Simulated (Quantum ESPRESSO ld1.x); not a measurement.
Task: The mean radii <r> (bohr) of the occupied orbitals of an atom or ion are listed with their occupations. Calculated with ld1.x of Quantum ESPRESSO 7.5: non-relativistic Kohn-Sham, LDA (Slater exchange, VWN5 correlation), spin-unpolarised, spherical densities, point nucleus.

| orbital | occ. | <r> |
|---|---|---|
| 1s | 2 | 0.01740 |
| 2s | 2 | 0.07297 |
| 2p | 6 | 0.06156 |
| 3s | 2 | 0.1807 |
| 3p | 6 | 0.1715 |
| 3d | 10 | 0.1489 |
| 4s | 2 | 0.3610 |
| 4p | 6 | 0.3571 |
| 4d | 8 | 0.3452 |

Name the element and its charge.

Result: Z = 87, francium, charge +43: Fr43+ in [Kr] 4d8. The 1s radius gives Z: for a bare nucleus <r> = 1.5/Z, 0.01724 bohr for Z = 87, and screening makes it slightly larger (0.01740 here). The occupations add up to 44, and the charge is Z minus that.

Run time: the run behind this needed 1.2 s of wall time on one thread (processor not recorded).
